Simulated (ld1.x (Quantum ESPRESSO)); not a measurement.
Wu–Cohen PAW dataset for antimony (Sb), scalar-relativistic all-electron reference.

```json
{
 "Element": "antimony (Sb)",
 "Generator": "ld1.x (Quantum ESPRESSO) 7.5",
 "Type": "PAW",
 "Functional": "Wu–Cohen",
 "Relativity": "scalar-relativistic",
 "Frozen core": "[Kr] 4d10",
 "Valence charge": "5",
 "Reference configuration": "5s2 5p2 (charge +1)",
 "Partial waves": "5s (bound): rcut 1.30, rcutus 1.75 bohr; 5s channel at -0.55 Ry: rcut 1.30, rcutus 1.75 bohr; 5p (bound): rcut 1.80, rcutus 2.40 bohr; 5p channel at -0.55 Ry: rcut 1.80, rcutus 2.40 bohr",
 "Local potential": "all-electron potential smoothed inside 1.30 bohr (lloc = -1)",
 "Core correction": "a·sin(br)/r model core, default radius (ld1.x builds one for every PAW set, though the input has nlcc=.false.)",
 "Augmentation charge": "BESSEL, radius 1.25 bohr"
}
```

All-electron outer shells of the reference configuration (Wu–Cohen, scalar-relativistic, ld1.x):

```csv
shell,level (eV),outermost node (bohr),outermost maximum (bohr)
5s,-20.74,0.95,1.88
5p,-12.05,1.04,2.24
```

**Question.** Does the generator finish with these settings?

**Answer.** No. ld1.x (Quantum ESPRESSO) 7.5 stopped with "new_paw_hamiltonian: negative rho": the spherical valence density built from the smooth waves and the augmentation charge turned negative at some radius.

Run time: the run behind this lasted 0.16 s of wall time on one thread (processor not recorded).
